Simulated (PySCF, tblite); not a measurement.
Species: CH₁₁GeNSi₂.
Atom-mapped SMILES: `[NH2:1][GeH2:2][CH2:3][SiH2:4][SiH3:5]` (hydrogens: H6, H7 on N1; H8, H9 on Ge2; H10, H11 on C3; H12, H13 on Si4; H14, H15, H16 on Si5)

Structure used (GFN2-xTB), in Å, numbered top down from 1:
```xyz
16
CH11GeNSi2 angstrom
N     -2.3367    0.2140    1.2934
Ge    -1.3017    1.2608    0.2353
C     -0.4254    0.3571   -1.2974
Si     0.6695   -1.1211   -0.8180
Si     2.4403   -0.4731    0.5168
H     -1.8555   -0.4758    1.8527
H     -3.1164   -0.2436    0.8421
H     -2.2443    2.3343   -0.2511
H     -0.3035    1.8809    1.1724
H     -1.2049    0.0283   -1.9860
H      0.1682    1.0975   -1.8317
H     -0.2029   -2.1177   -0.1660
H      1.0891   -1.7576   -2.0796
H      3.3327   -1.5991    0.8054
H      3.2668    0.5608   -0.1147
H      2.0171    0.0631    1.8148
```

Jobs on this species (16 atoms, 84 electrons) with PySCF (density fitting) and tblite. Hardware of each: Arm Neoverse V1, one thread, shared host. Times come from a shared host and carry two figures at best.

```json
{"level and settings": "GFN2-xTB", "work": "L-BFGS relaxation", "basis functions": "–", "SCF cycles": "–", "wall time": "–"}
{"level and settings": "PBE0/pcSseg-1", "work": "shieldings, charges and field gradients, density and orbital grids written", "basis functions": "178", "SCF cycles": "?", "wall time": "?"}
{"level and settings": "GFN2-xTB", "work": "Hessian by finite differences", "basis functions": "–", "SCF cycles": "–", "wall time": "–"}
```

Question: Fill in the missing figures.

Answer: 
- PBE0/pcSseg-1; shieldings, charges and field gradients, density and orbital grids written: 45 s, 11 SCF cycles
